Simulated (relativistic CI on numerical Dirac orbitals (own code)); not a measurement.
Radial Dirac CI calculation of Rg IV.

Command:

```sh
python run_levels.py task.json out
```

Input:

```
atom Rg  Z=111  charge=3  electrons=108
nucleus A=282  rms_radius_fm=6.0522
hamiltonian dirac-coulomb  breit=on  qed=on  c_scale=1
orbitals kli  potential=per-configuration
slater_scale 1
correlation none
mixing on
grid step=0.03 r_max=80.9
scf mixing=0.4 start=green max_iterations=150 tolerance=0.0001 node_fill=0.05
configurations
  [Rn] 5f14 6d6 7s2
end
```

Output:

```
SCF 1: [Rn] 5f14 6d6 7s2
 iter      energy (Ha)   residual   last orbital (Ha)
    1    -46081.409168   3.60e+00     -2.71021
    2    -46158.874772   1.60e+00     -1.78693
    3    -46167.200440   5.21e-01     -1.53125
    4    -46168.224355   1.63e-01     -1.54843
    5    -46168.278829   2.81e-02     -1.51864
    6    -46168.277988   1.59e-02     -1.51135
    7    -46168.281260   5.08e-03     -1.51377
    8    -46168.282719   5.86e-04     -1.51521
    9    -46168.282693   2.86e-04     -1.51501
   10    -46168.282630   4.86e-06     -1.51493
orbital energies (Ha): 5f5/2 -3.9303  5f7/2 -3.7189  6s -6.0946  6p1/2 -4.7380  6p3/2 -3.2409  7s -1.5149  6d3/2 -1.6824  6d5/2 -1.5539
configuration averages (Ha): Dirac-Coulomb, Breit, QED
  6d6                         -46168.282630   76.870302   55.069143
levels: no., configuration, term, J, E (cm-1), weight
   1 6d6                    5D   4                0.0  0.57
   2 6d6                    3P   2             6778.4  0.42
   3 6d6                    5D   0            16385.5  0.45
   4 6d6                    5D   3            16426.0  0.81
   5 6d6                    5D   1            20253.5  0.67
   6 6d6                    5D   4            21955.8  0.29
   7 6d6                    3G   5            28773.6  0.55
   8 6d6                    3H   6            29106.1  0.75
   9 6d6                    3F   2            33734.5  0.51
  10 6d6                    3F   3            34336.0  0.35
  11 6d6                    5D   2            39171.0  0.45
  12 6d6                    3G   4            44075.5  0.43
  13 6d6                    3D   1            44428.5  0.60
  14 6d6                    5D   0            45338.8  0.38
lowest total energy -46036.568063 Ha
end: converged
```

Against the reference input this run has: grid step 0.03, SCF tolerance 0.0001. The reference run ends at -46036.568824 Ha with Breit and QED terms.

With so few configurations and no correlation, terms lie too far apart (by 10 to 50 % or more near neutrality), their order can be wrong, and levels of other configurations are missing.
